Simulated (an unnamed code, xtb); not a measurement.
One start relaxed at several levels (xtb for GFN2-xTB, else the unnamed code in def2-TZVP; the unnamed code runs restricted): C4H5O2 (charge +1), drawn as CC1=[C+]C1(O)O.

```xyz
11

C      0.3502     1.5125     0.3657
O     -1.4930     0.8943    -0.9716
O      0.7568     0.5548    -1.7552
C      0.2151     0.1352     0.5572
C     -0.1268     0.7824    -0.6955
C      0.3327    -1.0810     1.4083
H     -1.7501     0.0331    -1.3911
H      0.6299     1.3183    -2.3756
H      1.0288    -1.8003     0.9301
H      0.7221    -0.7981     2.4078
H     -0.6659    -1.5512     1.5199
```
Charge +1, spin multiplicity 1.

Bonds are judged by distance (1.2 times the sum of covalent radii, 1.32 for bridging hydrogen, 1.5 where pieces are held stiffly; atoms across a flat four-ring of two O, N, S or halogen bridges, and doubly bridged s-block atoms, are not joined).

| level | first stationary point | lowering from it (kcal/mol) | final structure | point group | C–C bonds (Å) | C–O bonds (Å) | C–H bonds (Å) | lowest mode (cm⁻¹) | rough cost (core-s, shared machine) |
|---|---|---|---|---|---|---|---|---|---|
| GFN2-xTB | very flat minimum (lowest mode 8 cm⁻¹; its symmetry is not resolved) | 0.0 | [H]/[O+]=C(\O)C#CC | C1 | 1.216 to 1.411 | 1.285 | 1.090 to 1.093 | 8 | - |
| B3LYP (VWN5)-D3(BJ) | very flat minimum (lowest mode 6 cm⁻¹; its symmetry is not resolved) | 0.0 | [H]/[O+]=C(\O)C#CC | C1 | 1.210 to 1.435 | 1.296 | 1.092 to 1.096 | 6 | 500 |

GFN2-xTB: Another start of this set ends 12.2 kcal/mol lower at this level (C1=COC=[O+]C1; Cs).
B3LYP (VWN5)-D3(BJ): Another start of this set ends 10.9 kcal/mol lower at this level (C3H5 + CO2, closest contact C···O 2.57 Å; C1).
